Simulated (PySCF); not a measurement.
## Removing the step error of a finite difference

System: H₃NSZn (SMILES [NH2][Zn][SH]), singlet, geometry from GFN2-xTB (such geometries of metal compounds can be far from the true shape). Level: PySCF with PBE/def2-SVP, polarisability. Sums are taken with unrounded values, so a last digit can differ.

Second differences of the energy in a field along z gave a polarisability along z of 50.749 bohr³ at step 0.005 and 52.384 bohr³ at step 0.05 (atomic units).

Extrapolate to zero step.

The leading error of a symmetric difference goes as h², so A(h) = A0 + c h². Then c = (52.384 - (50.749))/(0.05² - 0.005²) = 661 (atomic units) and A0 = 50.749 - c × 0.005² = 50.732 bohr³. The analytic value from the same program and level is 50.734 bohr³: the smaller step missed it by 0.015, the extrapolation by -0.001.
